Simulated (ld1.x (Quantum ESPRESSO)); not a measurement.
**fermium PAW: all-electron and pseudo phase curves**

* Element: fermium (Fm)
* Generator: ld1.x (Quantum ESPRESSO) 7.5
* Type: PAW
* Functional: PBE
* Relativity: non-relativistic
* Frozen core: [Xe] 4f14 5d10
* Valence charge: 22
* Reference configuration: 5f12 6s2 6p6 6d0 7s1 7p1
* Partial waves: 6s (bound): rcut 2.90, rcutus 3.15 bohr; 7s (bound): rcut 2.90, rcutus 3.15 bohr; 6p (bound): rcut 2.25, rcutus 2.60 bohr; 7p (bound): rcut 2.25, rcutus 2.60 bohr; 6d (bound, empty): rcut 3.30, rcutus 3.50 bohr; 6d channel at 0.5 Ry: rcut 3.30, rcutus 3.50 bohr; 5f (bound): rcut 1.25, rcutus 1.45 bohr; 5f channel at -0.05 Ry: rcut 1.25, rcutus 1.45 bohr
* Local potential: all-electron potential smoothed inside 2.20 bohr (lloc = -1)
* Core correction: a·sin(br)/r model core, default radius (core density twice the valence density)
* Augmentation charge: GAUSS, radius 0.90 bohr

The phase is arctan(r·u′/u) with u = r·R(r), unwrapped; energies in Ry, scanned from -5 to 5 Ry. A pole is an energy at which the radial function vanishes at the test radius. The pseudo phase is shifted by a multiple of π to meet the all-electron one at the reference energy, and phase errors are pseudo minus all-electron; the curves can meet again beyond the range given. Levels narrower than the energy grid can be missing from the lists of poles.

| channel | radius (bohr) | reference energy (Ry) | poles, all-electron | poles, pseudo | unbroken range about the reference energy with phases within 0.05 rad | phase error 1 Ry above the reference energy (rad) |
| --- | --- | --- | --- | --- | --- | --- |
| s | 3.81 | -0.29 | -2.95, 0.97 | -2.95, 0.95 | below 2.3 | -0.003 |
| p | 3.81 | -0.13 | -1.74, 1.67 | -1.74, 1.68 | below 3.4 | +0.001 |
| d | 3.81 | -0.23 | 0.07, 3.18 | 0.07, 2.30 | -2.4 to 1.0 | -0.004 |
| f | 3.81 | -1.11 | -1.11, 1.98 | -1.11, 1.98 | below 3.5 | +0.000 |

The ghost test of this file was not conclusive. Its overlap operator is not positive definite in a basis up to 400 Ry (lowest eigenvalue s -0.01, p -0.03, d -0.94), so the file is unfit for use: the generalised eigenproblem breaks down once the basis is large enough, and its test numbers describe a broken file.

Phases in the d channel:

| E (Ry) | all-electron | pseudo |
| --- | --- | --- |
| -5.00 | 1.452 | 1.455 |
| -4.48 | 1.445 | 1.449 |
| -3.96 | 1.437 | 1.443 |
| -3.44 | 1.427 | 1.438 |
| -2.92 | 1.413 | 1.448 |
| -2.40 | 1.396 | 1.337 |
| -1.88 | 1.370 | 1.351 |
| -1.36 | 1.327 | 1.315 |
| -0.84 | 1.224 | 1.215 |
| -0.32 | 0.036 | 0.032 |
| 0.20 | -1.654 | -1.655 |
| 0.72 | -1.881 | -1.883 |
| 1.24 | -2.563 | -2.863 |
| 1.76 | -4.258 | -4.496 |
| 2.28 | -4.563 | -4.708 |
| 2.80 | -4.665 | -4.816 |
| 3.32 | -4.727 | -4.938 |
| 3.84 | -4.781 | -5.206 |
| 4.36 | -4.850 | -6.361 |
| 4.88 | -4.991 | -7.376 |

Time and hardware: the calculation behind this took 2.3 s (wall time) on one thread (processor not recorded).
